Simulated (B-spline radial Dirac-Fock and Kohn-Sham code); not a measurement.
Method: Dirac-Fock energy differences between relaxed states, corrected for Breit and QED terms. Computed with a radial B-spline solver. Free neutral atoms.

Q: Order these X-ray lines by photon energy, lowest first.
A. Bk Kβ3
B. No Kβ2''
C. Md Kα1
D. Pu Kα1
E. Fm Kα2
F. Es Kβ2'

A: D (103725.2 eV), E (115278.2 eV), C (124166.3 eV), A (125402.0 eV), F (137052.6 eV), B (147305.0 eV).
